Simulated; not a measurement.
Isomers

Structures of C2H3OSi (charge -1), closed shell, relaxed at PBE0-D4/def2-TZVPD (vibrations not checked; lower isomers may exist, and structures with a doubtful reference or unclear bonds are left out). Basis: def2-TZVPPD; cores frozen in the correlated methods. B3LYP uses VWN-RPA correlation.

(1) Rank them by CCSD(T) energy, lowest first, and give each one's height above the lowest. Links in brackets join atoms within 1.22 times the sum of their covalent radii (1.1 for two metals). (Judge from chemistry; the value comes from the calculation.)
A.
C₂H₃OSi ([CH2][C]1[O][SiH]1), total charge -1
```
7
angstrom
C -0.8390 0.7146 0.1683
C 0.0778 -0.2172 -0.1143
Si 1.6787 -1.1141 -0.3906
O -0.1092 -1.4621 -0.5818
H -1.9040 0.5249 0.0332
H -0.5343 1.6839 0.5454
H 1.8430 -1.6265 1.0692
```
B.
C₂H₃OSi ([O][C][CH][SiH2]), total charge -1
```
7
angstrom
O 1.8510 -2.1505 1.0430
C 0.9244 -1.4279 0.9837
C -0.0675 -0.6079 0.8585
Si -0.1478 0.6149 -0.6857
H -0.8348 -0.6242 1.6250
H -0.4974 1.8630 0.1513
H -1.6269 0.3204 -1.0115
```
C.
C₂H₃OSi ([O][C][C][SiH3]), total charge -1
```
7
angstrom
O 1.4538 -2.3688 1.5860
C 0.9060 -1.4775 0.9891
C 0.3360 -0.5509 0.3683
Si -0.4524 0.7373 -0.4934
H 0.3487 1.3571 -1.6144
H -0.8434 1.9351 0.3401
H -1.7487 0.3677 -1.1756
```
D.
C₂H₃OSi ([OH][C]1[CH][SiH]1), total charge -1
```
7
angstrom
O -1.3803 0.0594 -1.3697
C -0.5171 -0.4427 -0.4294
Si -0.0026 -1.7785 0.8043
C 0.6254 -0.0744 0.0988
H -0.9967 0.8893 -1.6843
H -0.8273 -1.3069 2.0620
H 1.3191 0.7606 0.0095
```

(2) Do PBE-D4, r2SCAN-D4, PBE0-D4, B3LYP-D4, wB97M-V, HF, MP2 give the same order? (A judgement: the text doesn't fix the answer.)

T1 diagnostic: at most 0.019.

For scale, one of the runs: CCSD(T)/def2-TZVPPD, 213 basis functions, launched by `dft run in.yaml --threads 2 --pin off --events-out ev --progress --plain --max-ram 4352MiB`. The run took 100 s on 2 CPU threads of an Arm Neoverse V1 (shared host), with 3 GiB of host memory at its peak.

Answers

(1) By the calculation: C (0.00 kcal/mol), A (17.10 kcal/mol), B (18.49 kcal/mol), D (51.19 kcal/mol). Heights count from the lowest.

(2) The calculation gives: Lowest first: B3LYP-D4 C < B < A < D; HF C < B < A < D. The others agree with CCSD(T).
